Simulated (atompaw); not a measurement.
## curium (Cm): PAW (atompaw) pseudisation with LDA (PW92), scalar-relativistic reference atom.

atompaw 4.2.0.5 was run on this input:

```
Cm 96
LDA-PW scalarrelativistic loggrid 2001 logderivrange -6 5 276
7 7 6 5 0 0
7 1 0
6 2 1
5 3 7
0 0 0
c
c
c
c
c
v
v
c
c
c
c
v
v
c
c
c
v
c
c
2
3.00 3.00 2.20 2.05
n
n
y
4.95
n
custom polynom vanderbiltortho sinc
bessel
1.65
3.00
2.90
3.00
3.00
3.00
PWSCFOUT
UPFDX 0.0125d0 UPFXMIN -7.d0 UPFZMESH 96.d0
END
```

Command:

```bash
atompaw < Cm.input > Cm.log
```

Resulting log (summary file):

```
Completed calculations for Cm (AE)

 Exchange-correlation type: LDA, Perdew-Wang correlation

 Radial integration grid is logarithmic
 r0 =   7.2470609E-05 h =   6.9571785E-03   n =      2001 rmax =   8.0000000E+01

 Scalar relativistic calculation

 AEatom converged in  36 iterations
   nz     =  96.00
   delta  =       1.907643426223E-14

 All Electron Orbital energies:
  n  l      occupancy      energy
  1  0      2.0000000E+00 -9.4733363E+03
  2  0      2.0000000E+00 -1.8009681E+03
  3  0      2.0000000E+00 -4.6110055E+02
  4  0      2.0000000E+00 -1.2055254E+02
  5  0      2.0000000E+00 -2.7522338E+01
  6  0      2.0000000E+00 -4.1366993E+00
  7  0      2.0000000E+00 -3.4578778E-01
  2  1      6.0000000E+00 -1.4714553E+03
  3  1      6.0000000E+00 -3.7065702E+02
  4  1      6.0000000E+00 -9.1085651E+01
  5  1      6.0000000E+00 -1.8185078E+01
  6  1      6.0000000E+00 -1.9185766E+00
  7  1      0.0000000E+00 -8.6824073E-02
  3  2      1.0000000E+01 -2.9767673E+02
  4  2      1.0000000E+01 -6.3356445E+01
  5  2      1.0000000E+01 -8.8954753E+00
  6  2      1.0000000E+00 -1.5998162E-01
  4  3      1.4000000E+01 -3.4592167E+01
  5  3      7.0000000E+00 -5.0877338E-01

 Total energy
   Total                    :   -62420.75522794039716

 ---
 Completed calculations for Cm (SC)

 Exchange-correlation type: LDA, Perdew-Wang correlation

 Radial integration grid is logarithmic
 r0 =   7.2470609E-05 h =   6.9571785E-03   n =      2001 rmax =   8.0000000E+01

 Scalar relativistic calculation

 SCatom converged in   4 iterations
   nz     =  96.00
   delta  =       4.608570613485E-15

 Valence Electron Orbital energies:
  n  l      occupancy      energy
   6  0      2.0000000E+00 -4.1366993E+00
   7  0      2.0000000E+00 -3.4578778E-01
   6  1      6.0000000E+00 -1.9185766E+00
   7  1      0.0000000E+00 -8.6824074E-02
   6  2      1.0000000E+00 -1.5998161E-01

 Total energy
   Total                    :   -62420.75522791049298
   Valence                  :    -1046.64704786263246

 PAW parameters:
       lmax =            2
         rc =    3.0197452301138257
        irc =         1530
   rc_shape =    3.0197452301138257
    rc_vloc =    2.2080076912007858
    rc_core =    2.0596096240093207
   Vloc: truncated form - Vps(r)=A.sin(qr)/r for r<rc
   Projector type: polynomial pseudization + Vanderbilt ortho.
   Sinc^2 compensation charge shape zeroed at rc

 Number of basis functions     6
 No.   n  nodes  l      Energy         Cp coeff         Occ
  1    6    5    0   -0.4136699E+01 -0.5471974E+00  0.2000000E+01
  2    7    6    0   -0.3457878E+00  0.7346443E+01  0.2000000E+01
  3    6    4    1   -0.1918577E+01 -0.4959831E+00  0.6000000E+01
  4    7    5    1   -0.8682407E-01  0.2056032E+03  0.0000000E+00
  5    6    3    2   -0.1599816E+00  0.1035597E+02  0.1000000E+01
  6  999    4    2    0.4950000E+01 -0.1747770E+00  0.0000000E+00

 Eigenvalues of overlap operator (in the basis of projectors):
    1        4.22349968E-01
    2        7.06998131E-01
    3        1.95559170E+00
    4        2.09070710E+01
    5        3.75298684E+01
    6        1.28296554E+02

 Orbital leakage outside PAW augmentation regions
   orb  is_core?  %out_of_sphere
   1 0    T           0.00
   2 0    T           0.00
   3 0    T          -0.00
   4 0    T           0.00
   5 0    T           0.00
   6 0    F           0.20
   7 0    F          70.48
   2 1    T           0.00
   3 1    T           0.00
   4 1    T          -0.00
   5 1    T           0.00
   6 1    F           2.54
   7 1    F          94.31
   3 2    T          -0.00
   4 2    T           0.00
   5 2    T           0.00
   6 2    F          45.36
   4 3    T           0.00
   5 3    T           1.52

 Summary of PAW energies
   Total valence energy     :  -1046.64711860969624
   Smooth energy            :     -0.14010054442397
   One center               :  -1046.50701806527218
   Smooth kinetic           :     13.22848137845816
   Vloc energy              :     -3.32462151832011
   Smooth exch-corr         :    -12.07031098531617
   One-center xc            :   -977.70374088951621
```

The run took about 15 s on one core of a shared server CPU.
